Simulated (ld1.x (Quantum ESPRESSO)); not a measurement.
## rhodium: RRKJ pseudisation with LDA (PZ), scalar-relativistic reference atom.

rhodium (Rh), norm-conserving RRKJ (Kleinman–Bylander form), made with ld1.x (Quantum ESPRESSO) 7.5 (LDA (PZ), scalar-relativistic). Core [Kr], reference 4d7 5s2 5p0. Waves: 5s (bound): rc 1.90 bohr; 5p (bound, empty): rc 3.00 bohr; 4d (bound): rc 1.70 bohr. Local part: all-electron potential smoothed inside 2.00 bohr (lloc = -2). Core correction: a·sin(br)/r model core inside 1.55 bohr.

All-electron outer shells of the reference configuration (LDA (PZ), scalar-relativistic, ld1.x):

| shell | level (eV) | outermost node (bohr) | outermost maximum (bohr) |
| --- | --- | --- | --- |
| 4s | -86.09 | 0.47 | 0.88 |
| 4p | -53.92 | 0.47 | 0.94 |
| 4d | -8.83 | 0.46 | 1.14 |
| 5s | -5.58 | 1.18 | 2.54 |
| 5p | -1.46 | 1.33 | 3.47 |

Does the generator finish with these settings?

No. ld1.x (Quantum ESPRESSO) 7.5 stopped with "compute_chi: n is too large": the Bessel-function wave could not be built (negative determinant in compute_phi), and the routine for χ then failed on it.

Run time: the calculation behind this lasted 0.12 s of wall time on one thread (processor not recorded).
